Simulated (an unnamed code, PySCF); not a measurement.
Ga2(mu-OMe)2(Cl)4 (C₂H₆Cl₄Ga₂O₂), SMILES C[O][Ga]([Cl])[Cl].C[O][Ga]([Cl])[Cl] (of the two monomers; the molecule is their bridged dimer), neutral, multiplicity 1.

Geometry: r2SCAN-D4/def2-SVP. The isomer is the one that the SMILES or the coordinates give; other isomers of the formula were not compared. One conformer was computed; it need not be the lowest.

Vertical ionisation energy (IE) and electron affinity (EA) in eV. Rows of orbital energies are one-electron estimates. Where ΔSCF, EOM or ADC give a negative EA the extra electron is unbound and the value depends on the basis.

| level | IE | EA |
|---|---|---|
| −ε(HOMO), −ε(LUMO), PBE0/def2-SVP (PySCF) | 8.96 | 1.12 |
| −ε(HOMO), −ε(LUMO), PBE/def2-SVP (PySCF) | ___ | ___ |
| ΔSCF, PBE/def2-SVPD (unnamed code), final states of multiplicity 2 and 2 | 9.91 | 0.57 |

Task: Complete the blanks. (Estimate from the structure and the level; the computed values follow.)

Result: 
- −ε(HOMO), −ε(LUMO), PBE/def2-SVP (PySCF), IE: 7.44
- −ε(HOMO), −ε(LUMO), PBE/def2-SVP (PySCF), EA: 2.09

Task: What vertical singlet–triplet gap does ΔSCF give with PBE/def2-SVPD (unnamed code)? (An estimate is asked for; the answer gives what the named calculation found.)

Result: 5.26 eV (triplet above singlet where positive).
